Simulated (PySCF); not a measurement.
Molecule: `InChI=1S/C5H7FGe/c6-3-5-1-2-7-4-5/h1-2,4H,3,7H2`.

Cartesian coordinates in Å; atom numbers follow the order of the lines, from 1:
```xyz
14

F     2.542   -0.766    1.142
C     2.117    0.035    0.105
C     0.620    0.080    0.030
C    -0.094    1.202   -0.121
Ge   -1.982    0.728   -0.212
C    -1.448   -1.135    0.002
C    -0.117   -1.185    0.098
H     2.537   -0.402   -0.812
H     2.546    1.028    0.272
H     0.368    2.173   -0.179
H    -2.823    1.294    0.891
H    -2.650    1.061   -1.513
H    -2.064   -2.016    0.045
H     0.447   -2.097    0.232
```

Frames of a GFN2-xTB Langevin trajectory at 400 K; GIAO PBE0/pcSseg-1 shieldings in PySCF, gas phase, non-relativistic; equivalent atoms averaged within each frame.

Chemical shifts δ = σref − σ; 19F (σref 170.95) vs CFCl3; TMS for 13C (σref 186.93) and 1H (σref 31.72); 73Ge (σref 1330.96) against GeMe4, all at this level. The references are static minima.

Question: How do the shifts (ppm) fluctuate along the trajectory?

Answer: 
```tsv
time (fs)	F1	C3	C7	C6	C4	C2	Ge5	H14	H13	H11/H12
250	-252.8	161.6	161.1	134.4	129.1	87.9	-144	8.26	6.98	6.04
425	-248.8	154.4	149.0	138.2	132.3	91.0	-148	7.59	8.30	4.94
625	-245.2	178.0	138.1	152.6	128.7	90.9	-118	7.65	8.36	4.52
800	-240.0	171.1	155.8	138.6	133.3	96.3	-147	6.44	7.67	5.12
1000	-235.1	163.6	160.2	147.9	142.8	91.6	-164	8.21	6.67	5.16
mean of frames	-244.4	165.7	152.9	142.3	133.2	91.5	-144	7.63	7.59	5.16
standard deviation	7.0	9.1	9.5	7.6	5.7	3.0	17	0.73	0.76	0.55
```

5 frames give an uncertainty of the mean of about the standard deviation over 2.2 at best, since frames this close in time may not be independent; classical motion lacks zero-point vibration, and the reference would need the same averaging.

Time and hardware: 5 timed runs behind this (PBE0/pcSseg-1 NMR shielding; inputs of 14 atoms) took 42 to 44 s of wall time each (median 43 s), on one thread of Arm Neoverse N1. The hosts were shared with other jobs.
